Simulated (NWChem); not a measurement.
|  | SMILES | formula | geometry optimised at |
|---|---|---|---|
| A | C#CCC(F)F | C4H4F2 | PBE0/def2-SVP |
| B | [F][Mo](=[S])(=[S])[Cl] | MoS2ClF | PBE0/def2-SVP |
| C | C=CO[SiH3] | C2H6OSi | PBE0/def2-SVP |
| D | Cl[Te]Cl | TeCl2 | PBE0/def2-SVP |

### Question
Rank by dipole moment, lowest first, as NWChem gives it at M06/def2-SVP; def2 core potentials past Kr. Flexible species stand in one conformer each, which need not be the lowest.

### Answer
B (0.53 D), C (1.22 D), A (1.73 D), D (2.39 D)
